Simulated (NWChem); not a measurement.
```tsv
	SMILES	formula	geometry optimised at
A	C#CC(=C)C	C5H6	PBE0/def2-SVP
B	[Si]=S	SiS, singlet	PBE0/def2-SVP
C	ClC(C)(F)Cl	C2H3Cl2F	PBE0/def2-SVP
D	FC(C(F)(F)F)(F)F	C2F6	PBE0/def2-SVP
```

Task: Rank by dipole moment, lowest first, as NWChem gives it at B3LYP/def2-SVP. Flexible species stand in one conformer each, which need not be the lowest.

Result: D (0.00 D), A (0.48 D), B (1.48 D), C (1.85 D)
